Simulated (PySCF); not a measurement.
Al(F)(H)(NCO) (CHAlFNO), SMILES O=C=[N][AlH][F]. Heavy atoms are numbered as in [AlH:1]([F:2])[N:4]=[C:5]=[O:6]. Hydrogens are named by the atom that carries them.

Geometry optimised at B3LYP-D3(BJ)/def2-SVP. Other conformers were not sampled.

Calculation: PySCF with ωB97X/def2-TZVP.

ESP charges are fitted to the potential on shells at 1.4 to 2.0 van der Waals radii. Atomic charges (e), one atom of each kind:

```json
[
 {"atom": "Al1 (AlH)", "ESP fit": "1.17", "meta-Löwdin": "1.07", "Mulliken": "0.67", "IAO": "___"},
 {"atom": "F2", "ESP fit": "-0.45", "meta-Löwdin": "-0.54", "Mulliken": "-0.34", "IAO": "___"},
 {"atom": "H on Al1", "ESP fit": "-0.29", "meta-Löwdin": "-0.15", "Mulliken": "-0.09", "IAO": "___"},
 {"atom": "N4", "ESP fit": "-0.70", "meta-Löwdin": "-0.55", "Mulliken": "-0.44", "IAO": "-0.65"},
 {"atom": "C5", "ESP fit": "0.65", "meta-Löwdin": "0.53", "Mulliken": "0.47", "IAO": "0.57"},
 {"atom": "O6", "ESP fit": "-0.38", "meta-Löwdin": "-0.36", "Mulliken": "-0.26", "IAO": "-0.38"}
]
```

Question: What belongs in the gaps? (The exact figures need the calculation; the answer reports its results.)

Answer: 
- Al1 (AlH), IAO: 1.25
- F2, IAO: -0.57
- H on Al1, IAO: -0.22
